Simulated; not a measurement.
Gas-phase electronic energies from the program, PBE0-D4/def2-TZVP geometries. CCSD(T)/CBS is the MP2 limit (def2-TZVPP, def2-QZVPP) plus CCSD(T) − MP2 in def2-TZVPP, frozen cores. This one scheme is used for every species. Functionals use def2-TZVPP. B3LYP here is the variant with VWN-RPA as its local correlation; programs differ in this. HSE06 is defined as in plane-wave codes. One conformer a species, not always the lowest.

Consider the formal exchange of groups at the Si–O bond: `FC(F)(F)O[SiH3]` + `CBF` → `FBC[SiH3]` + `OC(F)(F)F`.

```json
{"level": "PBE-D4", "ΔE (kJ/mol)": "63.7", "difference from CCSD(T)/CBS": "-12.8"}
{"level": "revPBE-D4", "ΔE (kJ/mol)": "63.0", "difference from CCSD(T)/CBS": "-13.5"}
{"level": "BLYP-D4", "ΔE (kJ/mol)": "78.3", "difference from CCSD(T)/CBS": "1.8"}
{"level": "r2SCAN-D4", "ΔE (kJ/mol)": "73.8", "difference from CCSD(T)/CBS": "-2.7"}
{"level": "B97M-V", "ΔE (kJ/mol)": "76.4", "difference from CCSD(T)/CBS": "-0.1"}
{"level": "PBE0-D4", "ΔE (kJ/mol)": "66.4", "difference from CCSD(T)/CBS": "-10.1"}
{"level": "B3LYP-D4", "ΔE (kJ/mol)": "80.0", "difference from CCSD(T)/CBS": "3.5"}
{"level": "r2SCANh-D4", "ΔE (kJ/mol)": "73.9", "difference from CCSD(T)/CBS": "-2.6"}
{"level": "r2SCAN0-D4", "ΔE (kJ/mol)": "74.2", "difference from CCSD(T)/CBS": "-2.3"}
{"level": "HSE06-D4", "ΔE (kJ/mol)": "66.1", "difference from CCSD(T)/CBS": "-10.4"}
{"level": "BHLYP-D4", "ΔE (kJ/mol)": "85.2", "difference from CCSD(T)/CBS": "8.7"}
{"level": "ωB97X-V", "ΔE (kJ/mol)": "77.3", "difference from CCSD(T)/CBS": "0.8"}
{"level": "ωB97M-V", "ΔE (kJ/mol)": "75.8", "difference from CCSD(T)/CBS": "-0.7"}
{"level": "B2PLYP", "ΔE (kJ/mol)": "80.7", "difference from CCSD(T)/CBS": "4.2"}
{"level": "PBE", "ΔE (kJ/mol)": "64.2", "difference from CCSD(T)/CBS": "-12.3"}
{"level": "revPBE", "ΔE (kJ/mol)": "63.9", "difference from CCSD(T)/CBS": "-12.6"}
{"level": "BLYP", "ΔE (kJ/mol)": "79.5", "difference from CCSD(T)/CBS": "3.0"}
{"level": "r2SCAN", "ΔE (kJ/mol)": "73.9", "difference from CCSD(T)/CBS": "-2.6"}
{"level": "PBE0", "ΔE (kJ/mol)": "66.9", "difference from CCSD(T)/CBS": "-9.6"}
{"level": "B3LYP", "ΔE (kJ/mol)": "81.0", "difference from CCSD(T)/CBS": "4.5"}
{"level": "r2SCANh", "ΔE (kJ/mol)": "74.0", "difference from CCSD(T)/CBS": "-2.5"}
{"level": "r2SCAN0", "ΔE (kJ/mol)": "74.3", "difference from CCSD(T)/CBS": "-2.2"}
{"level": "BHLYP", "ΔE (kJ/mol)": "86.2", "difference from CCSD(T)/CBS": "9.7"}
{"level": "CAM-B3LYP", "ΔE (kJ/mol)": "83.9", "difference from CCSD(T)/CBS": "7.4"}
{"level": "LC-ωPBE", "ΔE (kJ/mol)": "71.7", "difference from CCSD(T)/CBS": "-4.8"}
{"level": "RPA@PBE/def2-TZVPP", "ΔE (kJ/mol)": "76.3", "difference from CCSD(T)/CBS": "-0.2"}
{"level": "HF/def2-SVP", "ΔE (kJ/mol)": "82.9", "difference from CCSD(T)/CBS": "6.4"}
{"level": "MP2/def2-SVP", "ΔE (kJ/mol)": "69.5", "difference from CCSD(T)/CBS": "-7.0"}
{"level": "CCSD/def2-SVP", "ΔE (kJ/mol)": "70.9", "difference from CCSD(T)/CBS": "-5.6"}
{"level": "CCSD(T)/def2-SVP", "ΔE (kJ/mol)": "69.1", "difference from CCSD(T)/CBS": "-7.4"}
{"level": "HF/def2-TZVPP", "ΔE (kJ/mol)": "93.6", "difference from CCSD(T)/CBS": "17.1"}
{"level": "MP2/def2-TZVPP", "ΔE (kJ/mol)": "76.1", "difference from CCSD(T)/CBS": "-0.4"}
{"level": "SCS-MP2/def2-TZVPP", "ΔE (kJ/mol)": "80.6", "difference from CCSD(T)/CBS": "4.1"}
{"level": "CCSD/def2-TZVPP", "ΔE (kJ/mol)": "77.7", "difference from CCSD(T)/CBS": "1.2"}
{"level": "CCSD(T)/def2-TZVPP", "ΔE (kJ/mol)": "75.1", "difference from CCSD(T)/CBS": "-1.4"}
{"level": "MP2/def2-QZVPP", "ΔE (kJ/mol)": "77.4", "difference from CCSD(T)/CBS": "0.9"}
{"level": "SCS-MP2/def2-QZVPP", "ΔE (kJ/mol)": "81.8", "difference from CCSD(T)/CBS": "5.3"}
{"level": "HF/CBS(def2)", "ΔE (kJ/mol)": "95.4", "difference from CCSD(T)/CBS": "18.9"}
{"level": "MP2/CBS(def2)", "ΔE (kJ/mol)": "77.5", "difference from CCSD(T)/CBS": "1.0"}
{"level": "CCSD/CBS(def2)", "ΔE (kJ/mol)": "79.1", "difference from CCSD(T)/CBS": "2.6"}
{"level": "CCSD(T)/CBS", "ΔE (kJ/mol)": "76.5", "difference from CCSD(T)/CBS": "0"}
```

(1) What do rigid-rotor, harmonic-oscillator terms from PBE0-D4/def2-TZVP frequencies (298.15 K, 1 bar) make of the CCSD(T)/CBS value? (Best estimate.)

Largest T1 diagnostic among the species: 0.012.

## Answers

(1) The program gave: ΔZPE = +2.0 kJ/mol, ΔH = +77.4 kJ/mol, ΔS = -12 J/(mol·K), ΔG = +80.9 kJ/mol. Modes under 50 cm⁻¹ make the entropy rough.

From BLYP to BHLYP (50 % exact exchange), in def2-TZVPP and without D4, ΔE moves by +6.7 kJ/mol. Leaving LDA and LC-ωPBE aside and taking each functional with its dispersion term where it has one, the values spread over 22.1 kJ/mol, from revPBE-D4 to BHLYP-D4.

CCSD(T)/CBS has its own doubt, a few kJ/mol and more with outer-core shells, so smaller differences from it don't rank the levels.

Wall-clock times of runs on species here (6 to 10 atoms): revPBE-D4/def2-TZVPP single point (4 runs), 1.1 to 2.6 s each on 2 to 4 threads; PBE-D4/def2-TZVPP single point (4 runs), 1.4 to 3.3 s each on 2 to 4 threads; B3LYP-D4/def2-TZVPP single point (4 runs), 2.1 to 6 s each on 2 to 4 threads; wB97X-V/def2-TZVPP single point (4 runs), 3.9 to 11 s each on 2 to 4 threads; CCSD(T)/def2-QZVPP single point, 14 s on one NVIDIA H100 GPU, with 2 threads; PBE0-D4/def2-TZVP vibrational analysis (4 runs), 48 s to 2.5 min each on 2 to 4 threads. They ran on AMD EPYC 7R13 or Arm Neoverse V1 (where recorded). Some hosts and some GPUs were shared, so the times are rough. The program was a development build.
